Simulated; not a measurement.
Input (PBE0/def2-TZVP):

Input:
```yaml
crystal:
  periodic: [false, false, false]
  atoms:
    - {symbol: K, position_ang: [-0.00000000, -0.00000000, -2.44005390]}
    - {symbol: I, position_ang: [0.00000000, 0.00000000, 0.87473631]}
basis:
  gaussian:
    orbitals: def2-TZVP
hamiltonian:
  xc: {name: PBE0}
total_charge: -1
magnetization: {spin_polarized: true, initial_magnetization: 1}
```

Output:

```
Functional definition: PBE0
integrals: 0.03 GiB planned
804 factors; integrals over basis functions are off by at most 2.6e-4 eV
mean field: 0.44 GiB planned
mean field evaluation 1: about -24423.3043 eV, gradient 1.4e1 eV
mean field evaluation 2: about -24423.5810 eV, gradient 1.5e1 eV
mean field evaluation 4: about -24424.4741 eV, gradient 4.6e-1 eV
mean field evaluation 8: about -24424.4986 eV, gradient 6.2e-2 eV
mean field evaluation 16: about -24424.4987 eV, gradient 7.3e-5 eV
mean field -24424.49870107 eV, -897.5837717445 hartree, gradient 7.4e-5 eV, S^2 0.750093; 0 other end points of the search recorded, 0 dependent functions left out
reference -24424.49873408 eV, -897.5837729574 hartree; 23, 22 occupied and 60, 61 virtual orbitals, 804 factors
Total energy: -24424.49873408 eV, -897.5837729574 hartree
```
